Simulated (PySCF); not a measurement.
Ground-state electric properties of a mixed set of molecules.

All values: CAM-B3LYP/def2-SVPD (PySCF) at PBE0-D3(BJ)/def2-SVP geometries, gas phase, one conformer each. Core orbitals are frozen in the response; Δα² is half the sum of the squared differences of the principal polarisabilities. The calculation is non-relativistic, for selenium too.

(1) Rank by mean static polarisability, highest first.
A. `FC(F)(F)OBC[SiH3]`
B. `[C@H]12[C@](C)(OC=O)C[C@H](CC1)O2`
C. `Clc1[se]ccc1F`
D. `O=C1OCCO1`
E. `C=Cc1cccc(CC)c1`

(2) Rank by dipole moment, highest first.
A. `[CH3:1][C@@:2]1([O:3][CH:4]=[O:5])[CH2:6][C@@H:7]2[CH2:8][CH2:9][C@H:10]1[O:11]2` with C1–C2–O3–C4 -69°, C2–O3–C4–O5 -3°
B. `Fc1cc[se]c1Cl`
C. `[O:1]=[C:2]1[O:3][CH2:4][CH2:5][O:6]1` with O1–C2–O3–C4 -172°, C2–O3–C4–C5 -19°, O3–C4–C5–O6 23°, C4–C5–O6–C2 -19°
D. `[F:1][C:2]([F:3])([F:4])[O:5][BH:6][CH2:7][SiH3:8]` with C2–O5–B6–C7 -4°, O5–B6–C7–Si8 -100°
E. `[CH2:1]=[CH:2][c:3]1[cH:4][cH:5][cH:6][c:7]([CH2:8][CH3:9])[cH:10]1` with C1–C2–C3–C4 179°, C6–C7–C8–C9 -90° (3-ethylstyrene)

(3) Rank by HOMO–LUMO gap, highest first.
A. `C=Cc1cccc(CC)c1`
B. `FC1=C(Cl)[Se]C=C1`
C. `FC(F)(F)OBC[SiH3]`
D. `C[C@@]1(OC=O)C[C@@H]2CC[C@H]1O2`
E. `O=C1OCCO1`

Results:

(1) E (18.11 Å³), B (14.18 Å³), C (12.34 Å³), A (10.67 Å³), D (6.53 Å³).

(2) C (5.57 D), A (2.65 D), B (2.42 D), D (1.75 D), E (0.50 D).

(3) E (11.12 eV), C (10.66 eV), D (10.12 eV), B (8.05 eV), A (7.62 eV).

All values together:

| SMILES | formula | μ (D) | HOMO (eV) | LUMO (eV) | α (Å³) | Δα (Å³) | electrons | α per electron (Å³) | ΔSCF removal energy (eV) |
| --- | --- | --- | --- | --- | --- | --- | --- | --- | --- |
| Fc1cc[se]c1Cl | C4H2ClFSe | 2.42 | -8.16 | -0.12 | 12.34 | 6.57 | 86 | 0.143 | 8.87 |
| FC(F)(F)OBC[SiH3] | C2H6BF3OSi | 1.75 | -10.63 | 0.03 | 10.67 | 2.42 | 72 | 0.148 | 11.44 |
| C=Cc1cccc(CC)c1 | C10H12 | 0.50 | -7.67 | -0.06 | 18.11 | 10.71 | 72 | 0.252 | 8.25 |
| C[C@@]1(OC=O)C[C@@H]2CC[C@H]1O2 | C8H12O3 | 2.65 | -9.16 | 0.96 | 14.18 | 2.19 | 84 | 0.169 | – |
| O=C1OCCO1 | C3H4O3 | 5.57 | -10.29 | 0.83 | 6.53 | 2.68 | 46 | 0.142 | 11.39 |

Conformers: `[F:1][C:2]([F:3])([F:4])[O:5][BH:6][CH2:7][SiH3:8]` with C2–O5–B6–C7 -4°, O5–B6–C7–Si8 -100°; `[CH2:1]=[CH:2][c:3]1[cH:4][cH:5][cH:6][c:7]([CH2:8][CH3:9])[cH:10]1` with C1–C2–C3–C4 179°, C6–C7–C8–C9 -90°; `[CH3:1][C@@:2]1([O:3][CH:4]=[O:5])[CH2:6][C@@H:7]2[CH2:8][CH2:9][C@H:10]1[O:11]2` with C1–C2–O3–C4 -69°, C2–O3–C4–O5 -3°; `[O:1]=[C:2]1[O:3][CH2:4][CH2:5][O:6]1` with O1–C2–O3–C4 -172°, C2–O3–C4–C5 -19°, O3–C4–C5–O6 23°, C4–C5–O6–C2 -19°.

A dash marks a removal energy that wasn't run or isn't settled.

Timing: 5 timed runs behind this (TDDFT CAM-B3LYP/def2-SVPD; inputs of 9 to 23 atoms) needed 2.1 to 6.5 min of wall time each (median 3.4 min), on 1 to 2 threads of various Arm Neoverse and Intel Xeon processors (where recorded). Some hosts were shared with other jobs.
